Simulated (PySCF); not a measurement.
Molecule: `InChI=1S/C3H9As.Ga.3H/c1-2-3-4;;;;/h2-4H2,1H3;;;;`.

Bonds (- single, = double, # triple, : aromatic): C1-C2, C2-C3, C3-As4, As4-Ga5. C1 carries H6, H7, H8; C2 carries H9, H10; C3 carries H11, H12; As4 carries H13, H14; Ga5 carries H15, H16, H17. Formal charges: As4 +1, Ga5 -1.

Frames of a GFN2-xTB Langevin trajectory at 300 K; GIAO PBE0/pcSseg-1 shieldings in PySCF 2.14, gas phase, non-relativistic; equivalent atoms averaged within each frame.

Scale: TMS for ¹³C (σref 186.93), ¹H (σref 31.72); AsH3 for ⁷⁵As (σref 1988.70) (reference shieldings calculated alike). The references are static minima.

How do the shifts (ppm) fluctuate along the trajectory?

Answers


```tsv
time (fs)	C3	C2	C1	As4	H15/H16/H17	H13/H14	H11/H12	H9/H10	H6/H7/H8
250	42.7	37.9	20.1	435	4.62	4.34	2.64	1.88	1.42
425	29.9	31.9	22.0	359	4.73	3.59	1.66	1.73	1.84
625	28.3	27.0	22.9	468	5.31	5.04	1.46	0.88	1.34
800	22.3	39.6	20.7	442	4.61	4.42	1.74	3.26	1.12
1000	38.9	33.7	17.3	353	4.67	3.30	2.83	0.96	0.91
mean of frames	32.4	34.0	20.6	411	4.79	4.14	2.07	1.74	1.33
standard deviation	8.3	5.0	2.1	52	0.30	0.70	0.62	0.96	0.35
```

5 frames give an uncertainty of the mean of about the standard deviation over 2.2 at best, since frames this close in time may not be independent; classical motion lacks zero-point vibration, and the reference would need the same averaging.

Time and hardware: 5 timed runs behind this (PBE0/pcSseg-1 NMR shielding; inputs of 17 atoms) needed 20 to 23 s of wall time each (median 21 s), on one thread of Intel Xeon 6975P-C. The hosts were shared with other jobs.
